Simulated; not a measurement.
Correlation energies from several functionals, in hartree. Species: Ge30+ [He]; Cs [Xe] 6s1; Ne [Ne]. All-electron calculation, non-relativistic Kohn-Sham, r2SCAN, spin-polarised, spherical densities, point nucleus; meta-GGA in the generalised Kohn-Sham scheme. Program: a radial shooting solver on a logarithmic mesh with Libxc functionals. Every spin shell is full or empty, so the densities are truly spherical. Functionals are evaluated on that one density, not self-consistently.

[
 {"functional": "PW92", "Ge30+": "-0.27026", "Cs": "-5.2571", "Ne": "-0.74144"},
 {"functional": "Wigner", "Ge30+": "-0.11173", "Cs": "-2.9011", "Ne": "-0.51522"},
 {"functional": "Chachiyo", "Ge30+": "-0.26899", "Cs": "-5.1898", "Ne": "-0.72588"},
 {"functional": "PBEsol", "Ge30+": "-0.063043", "Cs": "-3.3410", "Ne": "-0.40992"},
 {"functional": "LYP", "Ge30+": "-0.049916", "Cs": "-2.7790", "Ne": "-0.38331"},
 {"functional": "P86", "Ge30+": "-0.19564", "Cs": "-3.3569", "Ne": "-0.38671"},
 {"functional": "PW91", "Ge30+": "-0.071876", "Cs": "-3.1919", "Ne": "-0.37996"},
 {"functional": "AM05", "Ge30+": "-0.23547", "Cs": "-4.9038", "Ne": "-0.66658"},
 {"functional": "OP (B88)", "Ge30+": "-0.082368", "Cs": "-2.6985", "Ne": "-0.37835"},
 {"functional": "revTPSS", "Ge30+": "-0.051052", "Cs": "-2.9927", "Ne": "-0.36276"},
 {"functional": "SCAN", "Ge30+": "-0.045463", "Cs": "-2.9491", "Ne": "-0.34440"},
 {"functional": "r2SCAN", "Ge30+": "-0.045463", "Cs": "-2.9675", "Ne": "-0.34656"},
 {"functional": "B95", "Ge30+": "-0.098358", "Cs": "-3.6126", "Ne": "-0.38887"},
 {"functional": "Tao-Mo", "Ge30+": "-0.033593", "Cs": "-2.8579", "Ne": "-0.31276"}
]

Cost: 3 timed runs behind this took 0.09 to 0.38 s of wall time each, on one thread (processor not recorded).
